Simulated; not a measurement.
Ho3+, 64 electrons, occupied as [Xe] 4f10.

All-electron calculation, Dirac Kohn-Sham, PBE, spin-unpolarised, spherical densities, point nucleus; open shells are shared between the two j in proportion to 2j + 1. Program: a radial shooting solver on a logarithmic mesh with Libxc functionals.

Energy parts (eV):
part                      energy
total                 -343593.87
kinetic                378141.05
electron-nucleus      -846699.56
Hartree                132332.98
exchange-correlation    -7368.34

Orbitals (lengths in bohr, moments of r in powers of bohr; r(max) is where P^2 peaks):
| orbital | occ. | eigenvalue (eV) | <r^2> | <r^4> | r(max) | small-component weight |
|---|---|---|---|---|---|---|
| 1s1/2 | 2 | -55469.38 | 0.0005880 | 9.251e-07 | 0.01311 | 6.28e-02 |
| 2s1/2 | 2 | -9300.313 | 0.009109 | 0.0001441 | 0.07478 | 1.40e-02 |
| 2p1/2 | 2 | -8852.489 | 0.006582 | 0.00008843 | 0.05625 | 1.40e-02 |
| 2p3/2 | 4 | -7995.550 | 0.007805 | 0.0001195 | 0.06237 | 1.29e-02 |
| 3s1/2 | 2 | -2103.270 | 0.06028 | 0.005496 | 0.2115 | 4.48e-03 |
| 3p1/2 | 2 | -1907.540 | 0.05588 | 0.004949 | 0.1990 | 4.42e-03 |
| 3p3/2 | 4 | -1728.564 | 0.06278 | 0.006195 | 0.2118 | 4.11e-03 |
| 3d3/2 | 4 | -1393.349 | 0.04961 | 0.004387 | 0.1675 | 3.99e-03 |
| 3d5/2 | 6 | -1354.256 | 0.05153 | 0.004701 | 0.1711 | 3.90e-03 |
| 4s1/2 | 2 | -442.0467 | 0.3034 | 0.1340 | 0.4840 | 1.44e-03 |
| 4p1/2 | 2 | -364.3183 | 0.3174 | 0.1508 | 0.4867 | 1.36e-03 |
| 4p3/2 | 4 | -324.0670 | 0.3553 | 0.1890 | 0.5139 | 1.24e-03 |
| 4d3/2 | 4 | -196.1446 | 0.4019 | 0.2633 | 0.5176 | 1.07e-03 |
| 4d5/2 | 6 | -188.8198 | 0.4168 | 0.2834 | 0.5264 | 1.04e-03 |
| 5s1/2 | 2 | -80.0071 | 1.761 | 4.567 | 1.125 | 3.05e-04 |
| 5p1/2 | 2 | -58.3763 | 2.192 | 7.326 | 1.222 | 2.45e-04 |
| 5p3/2 | 4 | -52.8684 | 2.491 | 9.461 | 1.301 | 2.17e-04 |
| 4f5/2 | 4.28571 | -35.6275 | 0.7882 | 1.651 | 0.5170 | 6.40e-04 |
| 4f7/2 | 5.71429 | -34.5785 | 0.8151 | 1.780 | 0.5220 | 6.27e-04 |

The highest occupied level is 4f7/2 at -34.579 eV. Summed over all electrons, <r^2> = 33.73 bohr^2, which gives a Langevin (diamagnetic) susceptibility term of -26.7 x 10^-6 cm^3/mol. The density falls to 0.001 e/bohr^3 at r = 3.16 bohr.

The calculation behind this took 0.15 s of wall time on one thread (processor not recorded).
